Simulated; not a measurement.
Results of a calculation; reference values are marked as such.
All-electron atom: Ra78+ in [Ne] (the NIST ground configuration).

Code: a radial shooting solver on a logarithmic mesh with Libxc functionals. Model: scalar-relativistic Kohn-Sham, PBE, spin-unpolarised, spherical densities, point nucleus.

Energy parts (hartree):
part                       energy
total                 -16338.3357
kinetic                19892.9720
electron-nucleus      -37061.0917
Hartree                 1000.8833
exchange-correlation    -171.0992

Orbitals (lengths in bohr, moments of r in powers of bohr; <r^-3> diverges for s and p1/2; r(max) is where P^2 peaks):
| orbital | occ. | eigenvalue (hartree) | <r^-3> | r(max) |
|---|---|---|---|---|
| 1s | 2 | -4119.020 | - | 0.008766 |
| 2s | 2 | -975.7383 | - | 0.05123 |
| 2p | 6 | -866.2693 | 40810 | 0.04317 |

The highest occupied level is 2p at -23572 eV. Summed over all electrons, <r^2> = 0.03167 bohr^2, which gives a Langevin (diamagnetic) susceptibility term of -0.0251 x 10^-6 cm^3/mol. The density falls to 0.001 e/bohr^3 at r = 0.27 bohr.

Timing: the run behind this took 0.05 s of wall time on one thread (processor not recorded).
